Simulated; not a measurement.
Reactions of BClF₃HSi (`F[Si](F)(F)BCl`).

Calculated with an electronic-structure code (gas phase, PBE0-D4/def2-TZVP geometries, no zero-point term in ΔE). CCSD(T)/CBS is the MP2 limit (def2-TZVPP, def2-QZVPP) plus CCSD(T) − MP2 in def2-TZVPP, frozen cores. This one scheme is used for every species. Functionals use def2-TZVPP. def2 core potentials past Kr. For Br, I, Sn outer-core shells are correlated without core-valence functions, which leaves a few kJ/mol of doubt a bond. Scalar relativity is left out up to krypton. Each species was taken in one conformer, which may not be the lowest.

| reaction | PBE0-D4 (kcal/mol) | CCSD/CBS(def2) (kcal/mol) | ωB97X-V (kcal/mol) |
| --- | --- | --- | --- |
| `F[Si](F)(F)BCl` + `[SiH3]Cl` → `F[Si](F)(F)[SiH2]Cl` + `BCl` | -2.9 | -1.9 | -2.3 |
| `F[Si](F)(F)BCl` + `C=CS` → `C=CS[Si](F)(F)F` + `BCl` | -17.5 | -18.7 | -18.3 |
| `F[Si](F)(F)BCl` + `F[SiH3]` → `F[Si](F)(F)F` + `[SiH3]BCl` | -6.2 | -6.4 | -4.9 |
| `F[Si](F)(F)BCl` + `C[SiH2]OC(F)(F)F` → `C[SiH2][Si](F)(F)F` + `FC(F)(F)OBCl` | -12.4 | -9.4 | -10.4 |
| `F[Si](F)(F)BCl` + `C[S][SnH3]` → `F[Si](F)(F)[SnH3]` + `CSBCl` | -19.3 | -16.7 | -17.8 |
| `F[Si](F)(F)BCl` + HI → `F[Si](F)(F)I` + `BCl` | -21.5 | -23.0 | -21.7 |
| `F[Si](F)(F)BCl` + `CCl` → `ClBCCl` + `F[SiH](F)F` | -6.4 | -7.5 | -6.5 |
| `F[Si](F)(F)BCl` + `C1CO1` → `B[Si](F)(F)F` + `ClC1CO1` | 35.6 | 35.2 | 34.3 |
| `F[Si](F)(F)BCl` + `N=C=O` → `O=C=NBCl` + `F[SiH](F)F` | -31.6 | -32.7 | -31.8 |
| `F[Si](F)(F)BCl` + `C=C(Cl)Br` → `F[Si](F)(F)B(Cl)Cl` + `C=CBr` | -38.1 | -37.9 | -37.4 |

(1) Give the CCSD(T)/CBS values in the same order. (An estimate is asked.)

Largest T1 diagnostic: 0.018, for `N=C=O`.

Results:

(1) The program gave: -2.0, -18.9, -6.3, -9.8, -17.3, -23.0, -7.8, 35.3, -32.5, -37.8 kcal/mol.

Wall-clock times of runs on species here (2 to 12 atoms): PBE0-D4/def2-TZVPP single point (28 runs), 0.35 to 9.5 s each on 2 to 4 threads, plus one NVIDIA H100 GPU for 2 of the runs; PBE0-D4/def2-TZVP vibrational analysis (25 runs), 3.1 s to 4.8 min each on 2 to 4 threads. They ran on various AMD EPYC, Arm Neoverse and Intel Xeon processors (where recorded). Some hosts and some GPUs were shared with other jobs. The program was a development build.
